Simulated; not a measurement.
## Molecular dynamics of CH₆OS₂Si

Input file:

```yaml
crystal:
  periodic: [false, false, false]
  atoms:
    - { symbol: C, position_ang: [-1.245784, 0.09231, 1.721337] }
    - { symbol: S, position_ang: [0.26802, -0.793235, 1.091116] }
    - { symbol: Si, position_ang: [0.572066, 0.169701, -0.838066] }
    - { symbol: O, position_ang: [-0.368353, -0.190616, -2.168309] }
    - { symbol: S, position_ang: [2.581396, -0.173481, -1.634138] }
    - { symbol: H, position_ang: [-2.074156, -0.411013, 1.24137] }
    - { symbol: H, position_ang: [-1.164477, 0.184471, 2.734199] }
    - { symbol: H, position_ang: [-1.271109, 1.115202, 1.315664] }
    - { symbol: H, position_ang: [0.157613, 1.587131, -0.50035] }
    - { symbol: H, position_ang: [-0.19894, -1.116546, -2.529366] }
    - { symbol: H, position_ang: [3.249687, -0.428223, -0.511571] }
basis:
  gaussian: { orbitals: "6-31G*" }
hamiltonian:
  xc: pbe
  dispersion: d4
md:
  timestep: 0.25
  n_steps: 166
  ensemble: nvt_langevin
  temperature: 700.0
  initial_velocities: maxwell_boltzmann
  seed: 987485
  friction: 0.001
scf:
  lower_state_search: "off"
```

Run as:

```bash
$ dft run input.yaml --threads 2 --pin off --max-ram 3072MiB --backend cpu --events-out ev --progress --plain --runs-dir out
```

It goes on from the last frame of an earlier run, with new velocities.

Output, in part (one step line in 6, the closing report, with atoms numbered from 0):

```
md step     0: t =     0.00 fs  T =   636.4 K  F+E_penalty+E_count = -32714.02024562 eV  E_kin = 0.904820 eV  (18 SCF iters)
md step     6: t =     1.50 fs  T =   710.7 K  F+E_penalty+E_count = -32714.11372666 eV  E_kin = 1.010449 eV  (21 SCF iters)
md step    12: t =     3.00 fs  T =   660.1 K  F+E_penalty+E_count = -32714.06620919 eV  E_kin = 0.938594 eV  (21 SCF iters)
md step    18: t =     4.50 fs  T =   649.4 K  F+E_penalty+E_count = -32714.01613709 eV  E_kin = 0.923425 eV  (22 SCF iters)
md step    24: t =     6.00 fs  T =   502.8 K  F+E_penalty+E_count = -32713.81965333 eV  E_kin = 0.714905 eV  (22 SCF iters)
md step    30: t =     7.50 fs  T =   434.0 K  F+E_penalty+E_count = -32713.73377696 eV  E_kin = 0.617068 eV  (21 SCF iters)
md step    36: t =     9.00 fs  T =   490.4 K  F+E_penalty+E_count = -32713.80925285 eV  E_kin = 0.697241 eV  (21 SCF iters)
md step    42: t =    10.50 fs  T =   437.5 K  F+E_penalty+E_count = -32713.71867451 eV  E_kin = 0.622029 eV  (21 SCF iters)
md step    48: t =    12.00 fs  T =   375.6 K  F+E_penalty+E_count = -32713.62053265 eV  E_kin = 0.534103 eV  (21 SCF iters)
md step    54: t =    13.50 fs  T =   503.6 K  F+E_penalty+E_count = -32713.81656824 eV  E_kin = 0.716053 eV  (21 SCF iters)
md step    60: t =    15.00 fs  T =   539.7 K  F+E_penalty+E_count = -32713.83547851 eV  E_kin = 0.767378 eV  (21 SCF iters)
md step    66: t =    16.50 fs  T =   439.9 K  F+E_penalty+E_count = -32713.68136508 eV  E_kin = 0.625410 eV  (21 SCF iters)
md step    72: t =    18.00 fs  T =   447.7 K  F+E_penalty+E_count = -32713.70613006 eV  E_kin = 0.636625 eV  (21 SCF iters)
md step    78: t =    19.50 fs  T =   529.0 K  F+E_penalty+E_count = -32713.81044843 eV  E_kin = 0.752226 eV  (21 SCF iters)
md step    84: t =    21.00 fs  T =   498.1 K  F+E_penalty+E_count = -32713.76362515 eV  E_kin = 0.708293 eV  (21 SCF iters)
md step    90: t =    22.50 fs  T =   599.9 K  F+E_penalty+E_count = -32713.90890249 eV  E_kin = 0.852988 eV  (21 SCF iters)
md step    96: t =    24.00 fs  T =   668.7 K  F+E_penalty+E_count = -32713.93677443 eV  E_kin = 0.950756 eV  (21 SCF iters)
md step   102: t =    25.50 fs  T =   651.5 K  F+E_penalty+E_count = -32713.86997962 eV  E_kin = 0.926379 eV  (21 SCF iters)
md step   108: t =    27.00 fs  T =   641.7 K  F+E_penalty+E_count = -32713.85720368 eV  E_kin = 0.912420 eV  (21 SCF iters)
md step   114: t =    28.50 fs  T =   620.9 K  F+E_penalty+E_count = -32713.82158973 eV  E_kin = 0.882870 eV  (21 SCF iters)
md step   120: t =    30.00 fs  T =   541.1 K  F+E_penalty+E_count = -32713.70182490 eV  E_kin = 0.769433 eV  (21 SCF iters)
md step   126: t =    31.50 fs  T =   580.2 K  F+E_penalty+E_count = -32713.73017154 eV  E_kin = 0.824987 eV  (21 SCF iters)
md step   132: t =    33.00 fs  T =   512.1 K  F+E_penalty+E_count = -32713.60621452 eV  E_kin = 0.728186 eV  (21 SCF iters)
md step   138: t =    34.50 fs  T =   501.1 K  F+E_penalty+E_count = -32713.58728417 eV  E_kin = 0.712448 eV  (21 SCF iters)
md step   144: t =    36.00 fs  T =   627.5 K  F+E_penalty+E_count = -32713.76071348 eV  E_kin = 0.892218 eV  (21 SCF iters)
md step   150: t =    37.50 fs  T =   636.3 K  F+E_penalty+E_count = -32713.78112994 eV  E_kin = 0.904696 eV  (21 SCF iters)
md step   156: t =    39.00 fs  T =   557.8 K  F+E_penalty+E_count = -32713.64286347 eV  E_kin = 0.793103 eV  (21 SCF iters)
md step   162: t =    40.50 fs  T =   690.8 K  F+E_penalty+E_count = -32713.81776149 eV  E_kin = 0.982158 eV  (21 SCF iters)
md step   166: t =    41.50 fs  T =   753.3 K  F+E_penalty+E_count = -32713.92777856 eV  E_kin = 1.071065 eV  (22 SCF iters)
Total energy: -32713.92781334 eV, -1202.2146728434 hartree
Atom 0 at    -1.204379    -0.018620     1.584185 Å, force    -0.979308     2.661617    -0.183261 eV/Å
Atom 1 at     0.178979    -0.973746     0.921051 Å, force     0.440897    -0.224657    -0.703275 eV/Å
Atom 2 at     0.621896     0.226920    -0.848191 Å, force     0.205594    -0.078114     0.792496 eV/Å
Atom 3 at    -0.509393     0.108350    -2.083136 Å, force     0.328277    -0.531414    -0.040074 eV/Å
Atom 4 at     2.699228    -0.175146    -1.463427 Å, force     0.134533    -0.178641    -0.232649 eV/Å
Atom 5 at    -1.996959     0.358309     0.785534 Å, force     1.227724    -1.176634     1.517406 eV/Å
Atom 6 at    -1.624688    -0.529877     2.466668 Å, force    -0.366222    -0.402150    -0.527223 eV/Å
Atom 7 at    -0.814140     0.938869     2.059296 Å, force    -0.154513    -0.657348    -0.597456 eV/Å
Atom 8 at     0.448175     1.671296    -0.548297 Å, force     0.088205     0.132698     0.155138 eV/Å
Atom 9 at    -0.693620    -0.813919    -2.372421 Å, force     0.056629     0.186536    -0.007898 eV/Å
Atom 10 at     3.471240    -0.667451    -0.414484 Å, force    -0.981817     0.268107    -0.173205 eV/Å
Dipole moment:    -0.294293    -0.107334     0.262072 e Å
```

All steps were run. The mean temperature of the second half is 14 % below the set value. A run of 0.042 ps of so small a system gives no equilibrium averages.

The same pairs are bonded in the first frame and the last. Pairs count as bonded within 1.25 times the sum of covalent radii (0.12 Å more for H–H).

Last frame:

```xyz
11
Properties=species:S:1:pos:R:3
C -1.204 -0.019 1.584
S 0.179 -0.974 0.921
Si 0.622 0.227 -0.848
O -0.509 0.108 -2.083
S 2.699 -0.175 -1.463
H -1.997 0.358 0.785
H -1.625 -0.530 2.467
H -0.814 0.939 2.059
H 0.448 1.671 -0.548
H -0.694 -0.814 -2.372
H 3.471 -0.667 -0.414
```

Run time: 6.3 min on 2 threads of Arm Neoverse N1, with other jobs on the host, peak memory 0.14 GiB.
